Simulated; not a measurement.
The numbers below are computed, except where a source is named.
Pu4+, 90 electrons, occupied as [Rn] 5f4.

Code: a radial shooting solver on a logarithmic mesh with Libxc functionals. Model: Dirac Kohn-Sham, PBE, spin-unpolarised, spherical densities, finite nucleus; open shells fill j = l - 1/2 first; Fermi nuclear charge, rms radius 5.8948 fm.

Energy parts (eV):
part                       energy
total                  -807280.43
kinetic                 998767.12
electron-nucleus      -2089028.22
Hartree                 296495.59
exchange-correlation    -13514.91

Orbitals (lengths in bohr, moments of r in powers of bohr; <r^-3> diverges for s and p1/2; r(max) is where P^2 peaks):
| orbital | occ. | eigenvalue (eV) | r(max) | <r^4> | <r^-3> | <r> | small-component weight |
|---|---|---|---|---|---|---|---|
| 1s1/2 | 2 | -121912.0 | 0.007818 | 1.750e-07 | - | 0.01323 | 1.34e-01 |
| 2s1/2 | 2 | -22991.30 | 0.04700 | 0.00002348 | - | 0.05470 | 3.17e-02 |
| 2p1/2 | 2 | -22214.48 | 0.03331 | 0.00001330 | - | 0.04413 | 3.19e-02 |
| 2p3/2 | 4 | -17953.77 | 0.04250 | 0.00002605 | 38220 | 0.05463 | 2.67e-02 |
| 3s1/2 | 2 | -5875.785 | 0.1328 | 0.0008337 | - | 0.1425 | 1.09e-02 |
| 3p1/2 | 2 | -5516.027 | 0.1227 | 0.0007028 | - | 0.1336 | 1.09e-02 |
| 3p3/2 | 4 | -4528.810 | 0.1409 | 0.001146 | 9569 | 0.1525 | 9.36e-03 |
| 3d3/2 | 4 | -3953.303 | 0.1082 | 0.0007212 | 1707 | 0.1313 | 9.26e-03 |
| 3d5/2 | 6 | -3755.359 | 0.1130 | 0.0008286 | 1297 | 0.1369 | 8.88e-03 |
| 4s1/2 | 2 | -1547.053 | 0.2951 | 0.01673 | - | 0.3092 | 3.99e-03 |
| 4p1/2 | 2 | -1382.647 | 0.2907 | 0.01691 | - | 0.3070 | 3.90e-03 |
| 4p3/2 | 4 | -1122.441 | 0.3258 | 0.02630 | 2555 | 0.3439 | 3.31e-03 |
| 4d3/2 | 4 | -859.2804 | 0.3132 | 0.02725 | 429.5 | 0.3398 | 3.10e-03 |
| 4d5/2 | 6 | -811.7306 | 0.3232 | 0.03074 | 317.3 | 0.3507 | 2.96e-03 |
| 4f5/2 | 6 | -465.5804 | 0.2735 | 0.03155 | 79.41 | 0.3379 | 2.62e-03 |
| 4f7/2 | 8 | -452.9549 | 0.2778 | 0.03344 | 74.11 | 0.3432 | 2.56e-03 |
| 5s1/2 | 2 | -378.8308 | 0.6098 | 0.2933 | - | 0.6399 | 1.31e-03 |
| 5p1/2 | 2 | -313.7052 | 0.6257 | 0.3479 | - | 0.6634 | 1.22e-03 |
| 5p3/2 | 4 | -250.3745 | 0.6975 | 0.5444 | 619.8 | 0.7421 | 1.01e-03 |
| 5d3/2 | 4 | -154.3464 | 0.7491 | 0.8914 | 87.33 | 0.8240 | 8.16e-04 |
| 5d5/2 | 6 | -144.8513 | 0.7723 | 1.017 | 63.62 | 0.8513 | 7.71e-04 |
| 6s1/2 | 2 | -88.9224 | 1.282 | 6.411 | - | 1.383 | 3.35e-04 |
| 6p1/2 | 2 | -69.1785 | 1.387 | 9.622 | - | 1.521 | 2.76e-04 |
| 6p3/2 | 4 | -57.7901 | 1.567 | 15.68 | 108.8 | 1.721 | 2.18e-04 |
| 5f5/2 | 4 | -43.2869 | 0.9605 | 5.833 | 8.142 | 1.220 | 3.94e-04 |
| 5f7/2 | 0 | -42.0541 | 0.9781 | 6.366 | 7.452 | 1.246 | 3.79e-04 |

The highest occupied level is 5f5/2 at -43.287 eV. For comparison, the ionisation energy in NIST's Atomic Spectra Database is 49 eV (theoretical). In exact Kohn-Sham theory the highest level is minus the ionisation energy, but local and semilocal functionals leave it too shallow, through self-interaction and a potential that decays too fast; potentials with the right tail come closer.

Beside tabulated values, note that spin-unpolarised runs miss the spin-polarisation part of the exchange energy of open shells.

The run behind this took 0.23 s of wall time on one thread (processor not recorded).
